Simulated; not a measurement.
Results at the PBE0-D4/def2-TZVP geometry: size of the dipole moment (ωB97M-V/def2-TZVPP) 2.87 D; LUMO energy (PBE0/def2-TZVPP) -1.51 eV; LUMO energy (B3LYP/def2-TZVPP) -1.72 eV.

Each molecule was computed in one conformer, which needn't be the lowest.

Which molecule gave them?
A. `[BH2][AlH][CH2][SiH3]`
B. `C=COB(C)S`
C. `CB/C(F)=C\O`
D. `[F][Zn][CH2]BCl`

C. The others give `[F][Zn][CH2]BCl`: 2.54, -1.61, -1.86; `C=COB(C)S`: 1.44, -0.27, -0.48; `[BH2][AlH][CH2][SiH3]`: 1.06, -2.34, -2.52.

B3LYP here is the variant with VWN-RPA as its local correlation; programs differ in this.

Wall time of a run on species here: PBE0-D4/def2-TZVP vibrational analysis, 3.5 min. It ran on 2 threads of Arm Neoverse V2. Shared host; development build.
